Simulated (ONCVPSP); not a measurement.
## What one change does to a pseudopotential (Bk, ONCV)

Bk (Z = 97), optimised norm-conserving Vanderbilt (ONCV), made with ONCVPSP 4.0.1 (PBE, scalar-relativistic). Core [Xe] 4f14 5d10, reference 5f9 6s2 6p6 7s1 (charge +1). Waves: 6s+7s: rc 2.10 bohr, ncon 3, nbas 7, qcut 6.3 1/bohr, 2 projectors; 6p: rc 2.50 bohr, ncon 5, nbas 9, qcut 6 1/bohr, 2 projectors, debl 1.5 Ha; d scattering state at 0.4 Ha: rc 2.35 bohr, ncon 4, nbas 7, qcut 3.7 1/bohr, 1 projector; 5f: rc 1.70 bohr, ncon 3, nbas 7, qcut 8.6 1/bohr, 2 projectors, debl 2.4 Ha. Local part: polynomial inside 1.15 bohr (lpopt 3, dvloc0 2 Ha). Core correction: polynomial model core, fcfact 0.5.

In the d channel the program set the typed energies aside and used 0.050 Ha.

All-electron outer shells of the reference configuration (PBE, scalar-relativistic, ld1.x):

```tsv
shell	level (eV)	outermost node (bohr)	outermost maximum (bohr)
6s	-61.02	0.70	1.21
6p	-30.29	0.80	1.47
5f	-10.09	0.39	0.89
7s	-9.25	1.59	3.16
```

Change: s: rc 2.32.

Cutoffs: the cutoffs (Ha) at which the residual kinetic energy of the hardest occupied pseudo-wave falls to 1 and 0.1 mHa per electron; they do not see the model core or the augmentation charge, which bear on the density cutoff. Errors are all-electron minus pseudo energies relative to the spin-unpolarised reference configuration.

Task: Predict the effect on cutoff, ghosts and configuration errors.

Result: The potential gets neither clearly harder nor softer (33 Ha and 40 Ha → 33 Ha and 40 Ha); both files keep a bound ghost (s); the errors of the 4 common tests hardly move.

```tsv
quantity	base	changed
cutoff, loose	33 Ha	33 Ha
cutoff, tight	40 Ha	40 Ha
loose cutoff by channel	s 13 Ha, p 12 Ha, f 33 Ha	s 12 Ha, p 12 Ha, f 33 Ha
bound ghosts	s	s
GHOST(+) flags under 300 eV	p at 87.7 eV	p at 87.7 eV
error for 5f9 6s2 6p6 7s2, meV [ΔE -6.53 eV]	+5.3	+5.3
error for 5f9 6s2 6p6 7s0, meV [ΔE 12.18 eV]	-8.3	-8.4
error for 5f8 6s2 6p6 7s0, meV [ΔE 36.78 eV]	+84	+84
error for 5f8 6s2 6p6 6d1 7s1, meV [ΔE 4.94 eV]	+112	+114
p: phases at 2.54 bohr within 0.05 rad from the reference energy up to (Ha; the scan ends near 5)	2.9	2.9
d: phases at 2.39 bohr within 0.05 rad from the reference energy up to (Ha; the scan ends near 5)	1.2	1.2
f: phases at 1.73 bohr within 0.05 rad from the reference energy up to (Ha; the scan ends near 5)	to the end of the scan	to the end of the scan
rms error of d²Exc/dni dnj with the model core, mHa	1.62	1.75
```

 A true bound ghost makes a file unfit for plane-wave use even where its test errors are small: the radial tests pick states by their node count and pass the ghost by.

Two timed runs behind this took 6.2 s of wall time each, on one thread (processor not recorded).
